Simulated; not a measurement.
Reactions of `B[SiH2]B`.

Computed with an electronic-structure code on PBE0-D4/def2-TZVP structures; ΔE is electronic, products minus reactants. CBS: MP2 limit from def2 TZ/QZ plus the TZ coupled-cluster correction, frozen cores. This one scheme is used for every species. Functionals use def2-TZVPP. Elements past krypton have def2 core potentials. For Br, Ge, In, Mg outer-core shells are correlated without core-valence functions, which leaves a few kJ/mol of doubt a bond. Scalar relativity is left out up to krypton. Each species was taken in one conformer, which may not be the lowest. Close contacts that the SMILES don't draw, and that count in the energies: Cl···B 2.10 Å in `B[SiH2][SiH2][SiH2]Cl`; Cl···B 2.25 Å in `B[SiH2][SiH](C)Cl`.

| reaction | PBE0-D4 (kcal/mol) | PBE-D4 (kcal/mol) | CCSD(T)/CBS(def2) (kcal/mol) |
| --- | --- | --- | --- |
| `B[SiH2]B` + H₂O → `B[SiH2]O` + BH₃ | -17.7 | -15.6 | -20.7 |
| `B[SiH2]B` + `F[C]F` → `B[SiH](B)F` + `[CH]F` | -6.4 | -4.3 | -11.2 |
| `B[SiH2]B` + `BO[SiH2]N` → `BO[SiH2]B` + `B[SiH2]N` | 9.5 | 10.1 | 9.2 |
| `B[SiH2]B` + `[OH][Mg][N]([SiH3])[SiH3]` → `B[SiH2]BO` + `[MgH][N]([SiH3])[SiH3]` | -9.3 | -10.7 | -4.7 |
| `B[SiH2]B` + SiH₄ → `B[SiH2][SiH3]` + BH₃ | -5.1 | -4.4 | -4.5 |
| `B[SiH2]B` + GeH₄ → `B[SiH2][GeH3]` + BH₃ | -8.1 | -7.3 | -8.7 |
| `B[SiH2]B` + `[SiH3][SiH2]Cl` → `B[SiH2][SiH2][SiH2]Cl` + BH₃ | -13.6 | -14.3 | -10.5 |
| `B[SiH2]B` + CH₃OH → `B[SiH2]OC` + BH₃ | -18.9 | -16.6 | -22.6 |
| `B[SiH2]B` + `C[SiH](Cl)Br` → `B[SiH2][SiH](C)Cl` + `BBr` | -4.0 | -5.9 | -0.7 |
| `B[SiH2]B` + `N[SiH2][InH2]` → `B[SiH2][InH2]` + `B[SiH2]N` | -7.7 | -9.4 | -7.0 |

Largest T1 diagnostic: 0.018, for `[CH]F`.

Wall-clock times of runs on species here (3 to 13 atoms): PBE-D4/def2-TZVPP single point (26 runs), 0.25 to 15 s each; PBE0-D4/def2-TZVPP single point (26 runs), 0.2 to 19 s each; CCSD(T)/def2-TZVPP single point (26 runs), 0.3 s to 7.2 min each; PBE0-D4/def2-TZVP vibrational analysis (25 runs), 0.8 s to 7 min each. They ran on 2 to 4 threads of various AMD EPYC, Arm Neoverse and Intel Xeon processors (where recorded). Some hosts were shared with other jobs. The program was a development build.
